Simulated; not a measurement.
Question: Neutral lawrencium, 103 electrons, occupied as [Rn] 5f14 7s2 7p(1/2: 1, 3/2: 0) (the NIST ground configuration). Calculated with a radial shooting solver on a logarithmic mesh with Libxc functionals: Dirac Kohn-Sham, PBE, spin-unpolarised, spherical densities, point nucleus. Some entries of the table are withheld. Estimate them.

| orbital | occ. | eigenvalue (Ry) | <r> (bohr) |
|---|---|---|---|
| 1s1/2 | 2 | -11307.74 | 0.01138 |
| 2s1/2 | 2 | -2208.961 | 0.04689 |
| 2p1/2 | 2 | -2135.506 | 0.03730 |
| 2p3/2 | 4 | -1632.311 | 0.04918 |
| 3s1/2 | 2 | -576.7517 | 0.1231 |
| 3p1/2 | 2 | -543.7724 | 0.1149 |
| 3p3/2 | 4 | -424.4145 | 0.1361 |
| 3d3/2 | 4 | -375.4345 | (1) |
| 3d5/2 | 6 | -353.1332 | (2) |
| 4s1/2 | 2 | -156.2387 | 0.2651 |
| 4p1/2 | 2 | -140.9833 | 0.2619 |
| 4p3/2 | 4 | -108.1526 | 0.3018 |
| 4d3/2 | 4 | -84.96350 | (3) |
| 4d5/2 | 6 | -79.26148 | (4) |
| 4f5/2 | 6 | -48.70779 | 0.2873 |
| 4f7/2 | 8 | -47.09627 | 0.2926 |
| 5s1/2 | 2 | -36.63210 | 0.5351 |
| 5p1/2 | 2 | -30.25903 | 0.5499 |
| 5p3/2 | 4 | -21.54209 | 0.6331 |
| 5d3/2 | 4 | -12.44383 | 0.6869 |
| 5d5/2 | 6 | -11.17246 | 0.7148 |
| 6s1/2 | 2 | -5.32169 | (5) |
| 6p1/2 | 2 | -3.39012 | 1.301 |
| 6p3/2 | 4 | -2.03008 | 1.586 |
| 5f5/2 | 6 | -1.08587 | 0.9762 |
| 5f7/2 | 8 | -0.89104 | 1.012 |
| 7s1/2 | 2 | -0.44844 | (6) |
| 7p1/2 | 1 | (7) | (8) |
| 7p3/2 | 0 | (9) | (10) |

Answer: 
(1) 3d3/2 <r> (bohr): 0.1165
(2) 3d5/2 <r> (bohr): 0.1225
(3) 4d3/2 <r> (bohr): 0.2947
(4) 4d5/2 <r> (bohr): 0.3059
(5) 6s1/2 <r> (bohr): 1.173
(6) 7s1/2 <r> (bohr): 3.364
(7) 7p1/2 eigenvalue (Ry): -0.17507
(8) 7p1/2 <r> (bohr): 4.492
(9) 7p3/2 eigenvalue (Ry): -0.10028
(10) 7p3/2 <r> (bohr): 5.672

Timing: the run behind this took 0.28 s (wall time) on one thread (processor not recorded).
